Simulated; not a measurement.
Isolated molecules relaxed with PBE0-D4/def2-TZVP; ΔE leaves out vibrations. CBS: MP2 limit from def2 TZ/QZ plus the TZ coupled-cluster correction, frozen cores. DFT in def2-TZVPP. Elements past krypton have def2 core potentials. For Sn outer-core shells are correlated without core-valence functions, which leaves a few kJ/mol of doubt a bond. One conformer a species, not always the lowest.

Reaction (formal exchange of groups at the Sn–C bond): `SC[CH2][SnH3]` + `NCF` → `N[CH](F)[SnH3]` + `CCS`

```
         species  r2SCAN-D4 energy (Eh)
 `SC[CH2][SnH3]`             -693.53085
           `NCF`             -195.09361
`N[CH](F)[SnH3]`             -410.64233
           `CCS`             -477.97801
```

Q: Work out ΔE.

A: ΔE = (-410.64233) + (-477.97801) − (-693.53085) − (-195.09361) = 0.00412 Eh = +10.8 kJ/mol. CCSD(T)/CBS gives +18.0 kJ/mol.

Largest T1 diagnostic among the species: 0.013.

From PBE to PBE0 (25 % exact exchange), in def2-TZVPP and without D4, ΔE moves by +4.7 kJ/mol.

Wall times of runs on species here (7 to 12 atoms): PBE0-D4/def2-TZVPP single point (4 runs), 1.1 to 4.4 s each; CCSD(T)/def2-TZVPP single point (4 runs), 13 s to 5.7 min each. They ran on 2 to 4 threads of various Arm Neoverse and Intel Xeon processors. The hosts were shared, so the times are rough. The program was a development build.
